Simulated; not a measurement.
Values are calculated unless marked as measured or tabulated.
Problem. Ionisation ladder of uranium, from U XLV to U LXVI. Each ion is in the ground configuration listed by NIST, and IE = E(next ion) - E(this ion). Code: a radial shooting solver on a logarithmic mesh with Libxc functionals. Model: non-relativistic Kohn-Sham, PBE, spin-polarised, spherical densities, point nucleus; open shells are filled with parallel spins first (spin-orbit coupling, left out, can overturn this in heavy ions); relativity is left out, which matters for an element this heavy.

| species | configuration | IE, Delta-SCF (eV) | -e(HOMO) (eV) | HOMO | <r> HOMO (bohr) |
|---|---|---|---|---|---|
| U XLV | [Kr] 4d10 4f2 | 2158.6 | 2121.3 | 4f up | 0.298 |
| U XLVI | [Kr] 4d10 4f1 | 2233.9 | 2196.1 | 4f up | 0.295 |
| U XLVII | [Kr] 4d10 | 2591.3 | 2556.7 | 4d | 0.322 |
| U XLVIII | [Kr] 4d9 | 2660.7 | 2625.9 | 4d down | 0.320 |
| U XLIX | [Kr] 4d8 | ? | 2695.6 | 4d down | 0.319 |
| U L | [Kr] 4d7 | 2800.7 | 2765.6 | 4d down | 0.317 |
| U LI | [Kr] 4d6 | ? | 2835.8 | 4d down | 0.315 |
| U LII | [Kr] 4d5 | 2960.0 | 2923.8 | 4d up | 0.313 |
| U LIII | [Kr] 4d4 | 3032.5 | 2996.2 | 4d up | 0.311 |
| U LIV | [Kr] 4d3 | 3105.4 | 3068.9 | 4d up | 0.310 |
| U LV | [Kr] 4d2 | 3178.5 | 3141.9 | 4d up | 0.308 |
| U LVI | [Kr] 4d1 | 3251.8 | 3215.1 | 4d up | 0.307 |
| U LVII | [Kr] | ? | 3498.4 | 4p | 0.319 |
| U LVIII | [Ar] 3d10 4s2 4p5 | ? | 3567.9 | 4p down | 0.318 |
| U LIX | [Ar] 3d10 4s2 4p4 | 3670.8 | 3636.8 | 4p down | 0.317 |
| U LX | [Ar] 3d10 4s2 4p3 | 3759.4 | 3724.0 | 4p up | 0.315 |
| U LXI | [Ar] 3d10 4s2 4p2 | 3829.9 | 3794.8 | 4p up | 0.314 |
| U LXII | [Ar] 3d10 4s2 4p1 | 3899.5 | 3864.9 | 4p up | 0.313 |
| U LXIII | [Ar] 3d10 4s2 | 4082.9 | 4049.1 | 4s | 0.318 |
| U LXIV | [Ar] 3d10 4s1 | 4158.8 | 4124.8 | 4s up | 0.316 |
| U LXV | [Ar] 3d10 | 7419.1 | 7336.6 | 3d | 0.136 |
| U LXVI | [Ar] 3d9 | 7584.7 | 7501.7 | 3d down | 0.136 |

Estimate the withheld Delta-SCF values.

Solution. U XLIX: 2730.6 eV (NIST 2718); U LI: 2871.0 eV (NIST 2867); U LVII: 3533.2 eV (NIST 3602); U LVIII: 3602.4 eV (NIST 3675).

Run times: 23 timed runs behind this took 0.1 to 0.16 s of wall time each (median 0.14 s), on one thread (processor not recorded).
